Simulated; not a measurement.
The numbers below are computed, except where a source is named.
All-electron atom: neutral lithium in 1s1 2s1 2p1 (not the ground configuration).

Level of theory: Dirac Kohn-Sham, LDA (Slater exchange, Perdew-Wang correlation), spin-unpolarised, spherical densities, finite nucleus; open shells fill j = l - 1/2 first; Fermi nuclear charge, rms radius 2.444 fm (a radial shooting solver on a logarithmic mesh with Libxc functionals).

Energy parts (eV):
| part | energy |
|---|---|
| total | -138.550 |
| kinetic | 136.541 |
| electron-nucleus | -311.322 |
| Hartree | 64.816 |
| exchange-correlation | -28.585 |

Orbitals (lengths in bohr, moments of r in powers of bohr; <r^-3> diverges for s and p1/2; r(90%) holds 90 % of the orbital's charge):
orbital,occ.,eigenvalue (eV),<r^-3>,r(90%),small-component weight
1s1/2,1,-74.5434,-,0.947,1.10e-04
2s1/2,1,-5.1439,-,4.60,1.26e-05
2p1/2,1,-2.8949,-,5.08,1.05e-05
2p3/2,0,-2.8941,0.2939,5.08,1.05e-05
3s1/2,0,-0.1405,-,19.2,1.56e-06

The highest occupied level is 2p1/2 at -2.895 eV. The electron density at the nucleus is 8.426 e/bohr^3. The density falls to 0.001 e/bohr^3 at r = 4.39 bohr.

Time and hardware: the run behind this took 0.06 s of wall time on one thread (processor not recorded).
